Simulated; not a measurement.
Harmonic frequencies (cm⁻¹) at PBE0-D4/def2-TZVP from the program: 280, 314, 316, 554, 627, 643, 670, 842, 848, 926, 1163, 1228, 1566, 1669, 2566, 2648, 3556, 3678.

Each molecule was computed in one conformer, which needn't be the lowest.

Q: Which molecule is it?
A. `OC(O)(S)S`
B. `C=NB[SeH]`
C. `B1NB[SiH2]1`
D. `BC(N)=[Se]`

A: D.

Wall-clock times of runs on species here: PBE0-D4/def2-TZVP vibrational analysis (4 runs), 72 s to 2.5 min each. They ran on 2 to 4 threads of Arm Neoverse V1 or Intel Xeon Platinum 8488C (where recorded). Some shared hosts; development build.
